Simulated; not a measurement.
Reactions of `C=C(C)[TeH]`.

Gas-phase electronic energies from the program, PBE0-D4/def2-TZVP geometries. CBS: MP2 limit from def2 TZ/QZ plus the TZ coupled-cluster correction, frozen cores. This one scheme is used for every species. Elements past krypton have def2 core potentials. For Ga, Te outer-core shells are correlated without core-valence functions, which leaves a few kJ/mol of doubt a bond. Scalar relativity is left out up to krypton. Each species was taken in one conformer, which may not be the lowest.

```json
{"reaction": "`C=C(C)[TeH]` + `O[SiH](O)O` → `O[Si](O)(O)[TeH]` + `C=CC`", "HF/CBS(def2) (kcal/mol)": "-21.9"}
{"reaction": "`C=C(C)[TeH]` + `OCF` → `OC(F)[TeH]` + `C=CC`", "HF/CBS(def2) (kcal/mol)": "4.0"}
{"reaction": "`C=C(C)[TeH]` + NH₃ → `C=C(N)[TeH]` + CH₄", "HF/CBS(def2) (kcal/mol)": "1.9"}
{"reaction": "`C=C(C)[TeH]` + `CBN` → `CB(N)[TeH]` + `C=CC`", "HF/CBS(def2) (kcal/mol)": "-20.4"}
{"reaction": "`C=C(C)[TeH]` + `C[Si](O)(F)Cl` → `C[Si](O)(F)[TeH]` + `C=C(C)Cl`", "HF/CBS(def2) (kcal/mol)": "17.9"}
{"reaction": "`C=C(C)[TeH]` + `O=CBF` → `O=CB[TeH]` + `C=C(C)F`", "HF/CBS(def2) (kcal/mol)": "21.6"}
{"reaction": "`C=C(C)[TeH]` + `NCF` → `NC(F)[TeH]` + `C=CC`", "HF/CBS(def2) (kcal/mol)": "7.0"}
{"reaction": "`C=C(C)[TeH]` + `[CH3][GaH][CH3]` → `[CH3][Ga]([CH3])[TeH]` + `C=CC`", "HF/CBS(def2) (kcal/mol)": "-42.0"}
{"reaction": "`C=C(C)[TeH]` + `CC(F)F` → `CC(F)[TeH]` + `C=C(C)F`", "HF/CBS(def2) (kcal/mol)": "9.6"}
```

**Question.** Give the CCSD(T)/CBS values in the same order. (An estimate is asked.)

**Answer.** The program gave: -19.7, 4.1, 2.9, -18.8, 17.2, 21.1, 7.5, -38.5, 9.1 kcal/mol.

Largest T1 diagnostic: 0.017, for `O=CB[TeH]`.

Wall times of runs on species here (4 to 11 atoms): PBE0-D4/def2-TZVP relaxation (23 runs), 0.85 s to 5.3 min each on 2 to 4 threads, plus one NVIDIA H100 GPU for one of the runs; PBE0-D4/def2-TZVP vibrational analysis (18 runs), 1.7 s to 3 min each on 2 to 4 threads. They ran on various AMD EPYC, Arm Neoverse and Intel Xeon processors (where recorded). Some hosts and some GPUs were shared, so the times are rough. The program was a development build.
